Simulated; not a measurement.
Results of a calculation; reference values are marked as such.
Question: Ionisation of neutral radium, [Rn] 7s2, to Ra+, [Rn] 7s1, under several functionals. Scalar-relativistic Kohn-Sham, spin-polarised, spherical densities, point nucleus; open shells are filled with parallel spins first (spin-orbit coupling, left out, can overturn this in heavy ions); a radial shooting solver on a logarithmic mesh with Libxc functionals. Known Delta-SCF values: BLYP 5.267 eV; OLYP 5.063 eV. What does exchange-only PBE give, and what is its highest occupied eigenvalue?

Answer: 4.701 eV by Delta-SCF; the 7s eigenvalue is -2.709 eV. NIST: 5.278 eV (measured).

Run times: 10 timed runs behind this needed 0.37 to 0.61 s of wall time each (median 0.41 s), on one thread (processor not recorded).
